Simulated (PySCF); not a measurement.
**Substituent effects on chemical shifts**

Parent skeleton `[CH2:1]=[C:2]1[CH:3]=[CH:4][C:5]1=[CH2:6]`; one hydrogen on atom 1 is replaced by X. Hydrogens on one atom are averaged.

- PBE0/pcSseg-1 with gauge-including orbitals
- structure optimised with GFN2-xTB
- run in PySCF 2.14
- no solvent model, non-relativistic Hamiltonian, single conformer

Chemical shifts δ = σref − σ; ¹³C and ¹H against TMS, all at this level.

Parent (X = H): C1 100.5, C2 156.2, C3 155.7, C4 155.7, C5 156.2, C6 100.5, H(C1) 5.03, H(C3) 7.22, H(C4) 7.22 ppm. Effects are Δδ = δ(X) − δ(H), positive for deshielding.

**Question.** Order these by the shift of H(C1), most shielded first.
A. X = N=CH2
B. X = CH2CN
C. X = NHCOCH3
D. X = CCl3
E. X = OCOCH3

**Answer.** B (+0.28 ppm), D (+1.31 ppm), A (+1.57 ppm), C (+1.88 ppm), E (+2.62 ppm).

Run times: 6 timed runs behind this (PBE0/pcSseg-1 NMR shielding) needed 17 to 83 s of wall time each (median 36 s), on one thread of Arm Neoverse V1 or Intel Xeon at 2.5 GHz (where recorded). Some shared hosts.
